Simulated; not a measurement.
A short molecular-dynamics run on `O=C(CC(=O)C(F)(F)F)c1ccccc1`.

```yaml
crystal:
  periodic: [false, false, false]
  atoms:
    - {symbol: O, position_ang: [-1.997603, 0.035073, 0.161544]}
    - {symbol: C, position_ang: [-0.816418, 0.277516, 0.101484]}
    - {symbol: C, position_ang: [-0.329793, 1.536736, -0.606982]}
    - {symbol: C, position_ang: [-1.493240, 2.272696, -1.210448]}
    - {symbol: O, position_ang: [-2.069073, 3.174962, -0.684016]}
    - {symbol: C, position_ang: [-1.897420, 1.838509, -2.640786]}
    - {symbol: F, position_ang: [-1.052820, 2.428537, -3.504190]}
    - {symbol: F, position_ang: [-1.783205, 0.520175, -2.811059]}
    - {symbol: F, position_ang: [-3.127332, 2.203562, -2.941661]}
    - {symbol: C, position_ang: [0.201954, -0.611220, 0.712995]}
    - {symbol: C, position_ang: [1.564106, -0.322382, 0.684033]}
    - {symbol: C, position_ang: [2.472519, -1.184796, 1.275419]}
    - {symbol: C, position_ang: [2.025017, -2.341297, 1.896164]}
    - {symbol: C, position_ang: [0.667552, -2.635962, 1.927955]}
    - {symbol: C, position_ang: [-0.239847, -1.775088, 1.340898]}
    - {symbol: H, position_ang: [0.405220, 1.269799, -1.371451]}
    - {symbol: H, position_ang: [0.150412, 2.196877, 0.119217]}
    - {symbol: H, position_ang: [1.926241, 0.578747, 0.203848]}
    - {symbol: H, position_ang: [3.531001, -0.954428, 1.251925]}
    - {symbol: H, position_ang: [2.736602, -3.016718, 2.357197]}
    - {symbol: H, position_ang: [0.319865, -3.540306, 2.413318]}
    - {symbol: H, position_ang: [-1.303138, -1.981191, 1.353296]}
basis:
  gaussian: {orbitals: "6-31G*"}
hamiltonian: {xc: {name: BLYP}}
md: {timestep: 1 fs, n_steps: 30, ensemble: nvt_nose_hoover, temperature: 700, initial_velocities: maxwell_boltzmann, seed: 30}
```

```sh
$ dft run in.yaml --threads 11 --pin off --events-out ev --progress --plain --max-ram 174080MiB --backend cuda --devices 0, --max-vram 75GiB
```

```
step  time (fs)  potential energy (eV)  kinetic (eV)  T (K)  conserved (eV)
   0        0.0            -22722.1323        1.8096    700     -22720.3227
   1        1.0            -22721.9813        1.6652    644     -22720.3161
   2        2.0            -22721.7304        1.4258    552     -22720.3046
   3        3.0            -22721.5484        1.2465    482     -22720.3020
   4        4.0            -22721.4819        1.1759    455     -22720.3062
   5        5.0            -22721.4706        1.1619    449     -22720.3092
   6        6.0            -22721.4627        1.1537    446     -22720.3098
   7        7.0            -22721.4458        1.1389    441     -22720.3080
   8        8.0            -22721.4477        1.1446    443     -22720.3048
   9        9.0            -22721.5129        1.2097    468     -22720.3055
  10       10.0            -22721.6268        1.3180    510     -22720.3117
  11       11.0            -22721.6979        1.3855    536     -22720.3161
  12       12.0            -22721.6641        1.3568    525     -22720.3120
  13       13.0            -22721.5862        1.2870    498     -22720.3048
  14       14.0            -22721.5654        1.2665    490     -22720.3054
  15       15.0            -22721.5964        1.2935    500     -22720.3105
  16       16.0            -22721.6046        1.3007    503     -22720.3126
  17       17.0            -22721.5520        1.2505    484     -22720.3114
  18       18.0            -22721.4547        1.1576    448     -22720.3082
  19       19.0            -22721.3620        1.0689    413     -22720.3054
  20       20.0            -22721.3150        1.0225    396     -22720.3060
  21       21.0            -22721.3059        1.0117    391     -22720.3091
  22       22.0            -22721.2913        0.9964    385     -22720.3110
  23       23.0            -22721.2483        0.9582    371     -22720.3077
  24       24.0            -22721.2293        0.9455    366     -22720.3028
  25       25.0            -22721.3011        1.0159    393     -22720.3058
  26       26.0            -22721.4211        1.1310    437     -22720.3125
  27       27.0            -22721.4902        1.2004    464     -22720.3143
  28       28.0            -22721.4746        1.1902    460     -22720.3112
  29       29.0            -22721.4184        1.1408    441     -22720.3066
  30       30.0            -22721.3887        1.1146    431     -22720.3055
```

Velocities are drawn at the set temperature; a run this short doesn't reach equilibrium.

Frames (Å, forces in eV/Å):

```xyz
22
time=0.0 fs
O    -1.998    0.035    0.162   -2.245   -0.466    0.110
C    -0.816    0.278    0.101    1.493    0.170    0.001
C    -0.330    1.537   -0.607    0.329    0.150   -0.096
C    -1.493    2.273   -1.210    0.659   -1.132   -0.890
O    -2.069    3.175   -0.684   -1.145    1.826    1.101
C    -1.897    1.839   -2.641    0.285    0.176    0.750
F    -1.053    2.429   -3.504    0.963    0.691   -0.900
F    -1.783    0.520   -2.811    0.142   -1.576   -0.129
F    -3.127    2.204   -2.942   -1.504    0.483   -0.276
C     0.202   -0.611    0.713   -0.245    0.267   -0.192
C     1.564   -0.322    0.684    0.302    0.442   -0.218
C     2.473   -1.185    1.275    0.573    0.137   -0.021
C     2.025   -2.341    1.896    0.397   -0.404    0.271
C     0.668   -2.636    1.928   -0.189   -0.493    0.266
C    -0.240   -1.775    1.341   -0.544   -0.205    0.064
H     0.405    1.270   -1.371    0.264   -0.038   -0.223
H     0.150    2.197    0.119    0.189    0.223    0.205
H     1.926    0.579    0.204    0.121    0.268   -0.143
H     3.531   -0.954    1.252    0.359    0.079   -0.010
H     2.737   -3.017    2.357    0.238   -0.228    0.156
H     0.320   -3.540    2.413   -0.119   -0.308    0.165
H    -1.303   -1.981    1.353   -0.323   -0.064    0.006
22
time=4.0 fs
O    -1.973    0.059    0.167   -4.227   -0.951    0.398
C    -0.806    0.263    0.127    3.591    1.041   -0.984
C    -0.313    1.513   -0.611   -0.035    0.992   -2.400
C    -1.501    2.297   -1.189    0.626   -3.211   -1.712
O    -2.078    3.180   -0.670   -1.644    2.939    1.669
C    -1.950    1.830   -2.656    2.299    0.612    1.109
F    -1.053    2.450   -3.497    0.374    0.382   -0.481
F    -1.793    0.519   -2.860   -0.119   -1.343   -0.012
F    -3.146    2.208   -2.980   -2.168    0.559   -0.397
C     0.212   -0.624    0.719    0.074    0.503    0.006
C     1.588   -0.323    0.701    1.135    0.250    0.006
C     2.488   -1.214    1.297   -0.319    0.544   -0.533
C     2.011   -2.367    1.925    3.391    0.793   -0.391
C     0.703   -2.648    1.920   -3.687   -1.574    1.295
C    -0.265   -1.768    1.349   -0.354   -1.036    0.757
H     0.317    1.398   -1.570   -0.058   -0.506    1.576
H     0.145    2.218    0.058    0.791    0.364    0.620
H     2.040    0.602    0.290   -0.656   -0.334   -0.105
H     3.557   -1.056    1.244    0.364    0.323    0.064
H     2.833   -2.944    2.363   -0.595   -0.644    0.278
H     0.401   -3.546    2.519   -0.233    0.544   -0.636
H    -1.395   -1.878    1.427    1.452   -0.245   -0.129
22
time=8.0 fs
O    -1.983    0.074    0.177    0.008   -0.306    0.339
C    -0.758    0.261    0.141   -0.901    0.885   -1.409
C    -0.298    1.502   -0.641   -0.045    2.974    1.011
C    -1.504    2.286   -1.186   -1.812    0.004    0.313
O    -2.101    3.210   -0.642    0.627   -0.533   -0.412
C    -1.975    1.828   -2.658    2.019    0.541    0.201
F    -1.049    2.474   -3.495   -0.167    0.027    0.079
F    -1.803    0.507   -2.909   -0.275   -0.376    0.266
F    -3.180    2.216   -3.021   -0.952    0.175    0.085
C     0.223   -0.630    0.726    0.881    0.286    0.403
C     1.625   -0.322    0.718   -0.120   -0.957    0.414
C     2.501   -1.237    1.312    1.398    0.757   -0.639
C     2.035   -2.384    1.948    1.606    0.368   -0.559
C     0.697   -2.677    1.926   -2.114    0.619    0.514
C    -0.289   -1.773    1.365    3.534   -0.728    0.564
H     0.243    1.448   -1.575    1.311   -0.992   -0.103
H     0.238    2.274    0.071   -0.599   -1.364   -1.101
H     2.069    0.595    0.353   -0.326    0.327   -0.491
H     3.621   -1.111    1.247   -1.036    0.298    0.162
H     2.849   -2.965    2.409   -0.726   -0.497    0.135
H     0.438   -3.504    2.552   -0.878   -0.867    0.190
H    -1.333   -1.816    1.487   -1.432   -0.641    0.039
22
time=12.0 fs
O    -1.996    0.087    0.189    2.802    0.126    0.104
C    -0.718    0.270    0.137   -3.569    0.564   -1.057
C    -0.283    1.524   -0.663   -0.851   -0.341   -1.011
C    -1.528    2.273   -1.181   -2.009    1.821    0.915
O    -2.119    3.236   -0.617    1.649   -2.516   -1.481
C    -1.976    1.834   -2.657    0.487    0.267   -1.025
F    -1.047    2.498   -3.491   -0.537   -0.268    0.543
F    -1.815    0.492   -2.956   -0.254    0.732    0.633
F    -3.222    2.226   -3.062    0.816   -0.289    0.733
C     0.245   -0.633    0.738    0.913    0.130    0.478
C     1.660   -0.331    0.740   -1.306   -0.462   -0.071
C     2.529   -1.252    1.320   -0.036    0.037   -0.006
C     2.078   -2.396    1.965   -2.096   -0.536   -0.501
C     0.665   -2.701    1.940    0.400    0.442    1.127
C    -0.279   -1.787    1.390    0.788   -0.341    0.499
H     0.336    1.357   -1.565    0.164   -0.523    0.247
H     0.273    2.173   -0.037    0.733    1.088    0.979
H     2.045    0.618    0.350   -0.116   -0.216   -0.198
H     3.581   -1.115    1.272    1.196    0.536    0.046
H     2.769   -3.062    2.477    0.103   -0.173   -0.006
H     0.361   -3.550    2.585   -0.233    0.219   -0.550
H    -1.389   -1.841    1.541    0.955   -0.299   -0.398
22
time=16.0 fs
O    -1.983    0.100    0.203    2.400    0.097   -0.077
C    -0.721    0.287    0.120   -2.280    0.191   -0.053
C    -0.276    1.546   -0.694    1.057   -0.807   -0.036
C    -1.575    2.281   -1.166    0.043    0.888   -0.277
O    -2.122    3.240   -0.606    0.850   -1.791   -0.928
C    -1.971    1.842   -2.669   -0.901   -0.001   -1.527
F    -1.049    2.521   -3.483   -0.657   -0.427    0.709
F    -1.829    0.483   -2.998   -0.123    1.475    0.886
F    -3.259    2.233   -3.097    1.824   -0.490    1.001
C     0.277   -0.634    0.755   -0.332    0.026    0.280
C     1.679   -0.346    0.761   -1.528    0.083   -0.525
C     2.561   -1.265    1.328    1.368   -0.179    0.546
C     2.097   -2.416    1.976   -2.690   -1.372    0.138
C     0.636   -2.719    1.968    1.871    0.450    0.827
C    -0.254   -1.806    1.419    0.252    0.688   -0.355
H     0.454    1.195   -1.527   -1.345    0.581    0.677
H     0.378    2.181   -0.050   -0.586    0.135   -0.140
H     2.005    0.613    0.318    0.186   -0.540    0.122
H     3.651   -1.051    1.307   -0.497   -0.076    0.094
H     2.691   -3.174    2.536    0.202    0.733   -0.579
H     0.246   -3.581    2.551    0.358    0.324   -0.402
H    -1.350   -1.913    1.542    0.528    0.012   -0.380
22
time=20.0 fs
O    -1.950    0.114    0.216   -0.819   -0.372    0.019
C    -0.749    0.306    0.103    1.658    0.183    0.793
C    -0.261    1.558   -0.724   -0.560    0.413    2.839
C    -1.621    2.299   -1.155    2.608   -1.805   -2.333
O    -2.118    3.228   -0.602   -0.820    0.680    0.608
C    -1.976    1.851   -2.700   -1.664   -0.134   -0.901
F    -1.056    2.540   -3.470   -0.503   -0.383    0.433
F    -1.845    0.485   -3.033    0.013    1.677    0.889
F    -3.280    2.237   -3.124    1.998   -0.464    0.848
C     0.305   -0.635    0.776   -1.685   -0.131    0.047
C     1.681   -0.363    0.776   -0.307   -0.877    0.003
C     2.606   -1.280    1.343   -0.572   -0.414    0.812
C     2.084   -2.451    1.988   -1.823    0.155   -0.372
C     0.631   -2.729    2.006    2.437    1.181   -0.226
C    -0.223   -1.815    1.444    1.155    1.547   -1.111
H     0.409    1.101   -1.421    0.269    0.152   -1.627
H     0.419    2.230   -0.059   -1.246   -0.680   -0.830
H     1.995    0.547    0.293    0.538    0.416   -0.190
H     3.680   -0.994    1.355   -0.506   -0.481    0.058
H     2.654   -3.198    2.524    0.806    0.010   -0.048
H     0.173   -3.584    2.467    0.287   -0.726    0.459
H    -1.267   -1.989    1.488   -1.266    0.051   -0.172
22
time=24.0 fs
O    -1.923    0.124    0.229   -3.133   -0.648    0.131
C    -0.758    0.328    0.095    4.057   -0.001    1.107
C    -0.252    1.570   -0.727   -2.620   -2.523   -1.066
C    -1.637    2.296   -1.172    2.471   -1.666   -2.105
O    -2.120    3.220   -0.594   -0.812    0.528    0.398
C    -2.002    1.859   -2.741   -1.294   -0.181    0.450
F    -1.068    2.556   -3.453   -0.253   -0.150   -0.179
F    -1.860    0.501   -3.060    0.028    1.380    0.654
F    -3.286    2.237   -3.144    1.522   -0.276    0.507
C     0.312   -0.637    0.798   -1.666    0.227   -0.366
C     1.679   -0.387    0.790    1.765   -0.041   -0.262
C     2.641   -1.302    1.367   -3.962   -0.652    0.531
C     2.049   -2.485    1.996    1.535    0.706   -0.020
C     0.654   -2.728    2.042    0.401   -0.488   -0.094
C    -0.183   -1.807    1.456   -2.146    0.601   -1.061
H     0.363    1.054   -1.505   -0.347    0.935   -0.228
H     0.317    2.220   -0.154    1.350    1.524    1.304
H     2.053    0.513    0.255   -0.068   -0.359    0.359
H     3.662   -0.999    1.413    0.997   -0.240    0.042
H     2.718   -3.206    2.492   -0.034    0.119   -0.178
H     0.159   -3.657    2.432    0.904    0.601    0.004
H    -1.299   -2.046    1.409    1.304    0.605    0.073
22
time=28.0 fs
O    -1.923    0.129    0.244   -0.345   -0.019   -0.203
C    -0.722    0.348    0.101    0.833   -1.205    1.409
C    -0.271    1.560   -0.735   -0.218    0.325   -0.556
C    -1.623    2.274   -1.213   -0.003    0.939    0.411
O    -2.129    3.216   -0.583    0.623   -1.915   -1.509
C    -2.043    1.864   -2.777    0.298   -0.121    1.768
F    -1.081    2.571   -3.438   -0.075    0.113   -0.778
F    -1.876    0.528   -3.083   -0.032    0.671    0.327
F    -3.281    2.235   -3.160    0.342    0.106    0.102
C     0.300   -0.635    0.815    0.170    1.059   -0.795
C     1.697   -0.414    0.802    1.347   -0.247    0.061
C     2.634   -1.330    1.398   -1.812    0.247    0.242
C     2.033   -2.510    2.003    3.618    0.928    0.201
C     0.683   -2.730    2.076   -0.948    0.536   -1.091
C    -0.165   -1.790    1.455   -0.194   -0.291   -0.176
H     0.283    1.129   -1.637   -0.206    0.812    0.931
H     0.330    2.342   -0.139   -0.526   -1.135   -0.830
H     2.110    0.444    0.260   -0.079    0.147    0.130
H     3.730   -1.055    1.473   -1.176   -0.639   -0.216
H     2.783   -3.202    2.438   -0.568   -0.050   -0.038
H     0.261   -3.670    2.410   -0.039   -0.228    0.405
H    -1.200   -2.027    1.339   -1.012   -0.031    0.208
22
time=30.0 fs
O    -1.926    0.131    0.250    1.265    0.272   -0.306
C    -0.696    0.354    0.111   -1.131   -1.640    1.265
C    -0.284    1.553   -0.742   -0.146    1.531    0.268
C    -1.614    2.266   -1.234   -1.047    1.607    1.422
O    -2.132    3.208   -0.582    1.006   -2.452   -2.080
C    -2.063    1.866   -2.788    1.299   -0.054    2.200
F    -1.088    2.579   -3.433   -0.017    0.210   -0.968
F    -1.883    0.544   -3.093   -0.039    0.222    0.193
F    -3.276    2.234   -3.168   -0.448    0.364   -0.098
C     0.294   -0.630    0.820    1.275    1.267   -0.842
C     1.714   -0.429    0.807    0.329   -0.428    0.292
C     2.619   -1.343    1.415   -1.154    0.283    0.072
C     2.041   -2.519    2.008    2.692    1.245    0.012
C     0.694   -2.730    2.089   -0.919    1.069   -1.450
C    -0.159   -1.783    1.453    0.465   -0.673    0.280
H     0.226    1.219   -1.656    0.601   -0.012    0.148
H     0.330    2.371   -0.154   -0.847   -1.539   -1.030
H     2.132    0.409    0.274    0.156    0.646   -0.173
H     3.718   -1.117    1.493   -0.973   -0.363   -0.298
H     2.785   -3.198    2.405   -0.049   -0.608    0.355
H     0.323   -3.676    2.416   -0.534   -0.643    0.526
H    -1.174   -2.010    1.316   -1.783   -0.304    0.212
```

Run time 22 s (11 threads of an AMD EPYC 7R13 on a shared host and a whole NVIDIA H100 80 GB); peak host memory 0.9 GiB.
